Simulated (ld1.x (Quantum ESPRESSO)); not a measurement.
Plane-wave convergence, PAW potential for ytterbium (Yb)

| Property | Result |
| --- | --- |
| Element | Yb |
| Generator | ld1.x (Quantum ESPRESSO) 7.5 |
| Type | PAW |
| Functional | PBE |
| Relativity | scalar-relativistic |
| Frozen core | [Kr] 4d10 |
| Valence charge | 24 |
| Reference configuration | 4f14 5s2 5p6 5d0 6s2 6p0 |
| Partial waves | 5s (bound): rcut 1.55, rcutus 1.90 bohr; 6s (bound): rcut 1.55, rcutus 1.90 bohr; 5p (bound): rcut 1.95, rcutus 2.00 bohr; 6p (bound, empty): rcut 1.95, rcutus 2.00 bohr; 5d (bound, empty): rcut 2.75, rcutus 3.35 bohr; 5d channel at 0.75 Ry: rcut 2.75, rcutus 3.35 bohr; 4f (bound): rcut 1.30, rcutus 1.40 bohr; 4f channel at 3.2 Ry: rcut 1.30, rcutus 1.40 bohr |
| Local potential | all-electron potential smoothed inside 2.95 bohr (lloc = -1) |
| Core correction | Bessel-smoothed model core, default radius (core density twice the valence density) |
| Augmentation charge | GAUSS, radius 1.15 bohr |

The pseudo-atom Hamiltonian at the reference potential is diagonalised in spherical Bessel functions j_l(qr) that vanish at 20 bohr, with q² up to the cutoff. All-electron valence levels (Ry): 5s -4.0368, 6s -0.2880, 5p -2.0154, 6p -0.0813, 5d -0.0489, 4f -0.2214.

How do the lowest levels (Ry) of each channel move with the cutoff, and are there ghosts?

```json
{"cutoff (Ry)": "8", "s #1": "-3.9771", "s #2": "-0.2590", "p #1": "-1.8563", "p #2": "-0.0660", "d #1": "-0.0486", "d #2": "0.0596", "f #1": "0.0978", "Σ f·Δε (mRy)": "5600.7"}
{"cutoff (Ry)": "21", "s #1": "-4.0364", "s #2": "-0.2869", "p #1": "-2.0149", "p #2": "-0.0801", "d #1": "-0.0489", "d #2": "0.0594", "f #1": "0.0978", "Σ f·Δε (mRy)": "4474.5"}
{"cutoff (Ry)": "40", "s #1": "-4.0368", "s #2": "-0.2880", "p #1": "-2.0154", "p #2": "-0.0813", "d #1": "-0.0489", "d #2": "0.0594", "f #1": "0.0866", "Σ f·Δε (mRy)": "4312.2"}
{"cutoff (Ry)": "70", "s #1": "-4.0368", "s #2": "-0.2880", "p #1": "-2.0154", "p #2": "-0.0813", "d #1": "-0.0489", "d #2": "0.0594", "f #1": "-0.2195", "Σ f·Δε (mRy)": "26.5"}
{"cutoff (Ry)": "110", "s #1": "-4.0368", "s #2": "-0.2880", "p #1": "-2.0154", "p #2": "-0.0813", "d #1": "-0.0489", "d #2": "0.0594", "f #1": "-0.2212", "Σ f·Δε (mRy)": "2.8"}
{"cutoff (Ry)": "200", "s #1": "-4.0368", "s #2": "-0.2880", "p #1": "-2.0154", "p #2": "-0.0813", "d #1": "-0.0489", "d #2": "0.0594", "f #1": "-0.2214", "Σ f·Δε (mRy)": "0.3"}
{"cutoff (Ry)": "400", "s #1": "-4.0368", "s #2": "-0.2880", "p #1": "-2.0154", "p #2": "-0.0813", "d #1": "-0.0489", "d #2": "0.0594", "f #1": "-0.2214", "Σ f·Δε (mRy)": "0.0"}
```

Result: no extra level below or beside the all-electron valence levels (s, p, d, f tested); 10 mRy is reached at 100 Ry and 1 mRy at 160 Ry.

The calculation behind this needed 3.6 s of wall time on one thread (processor not recorded).
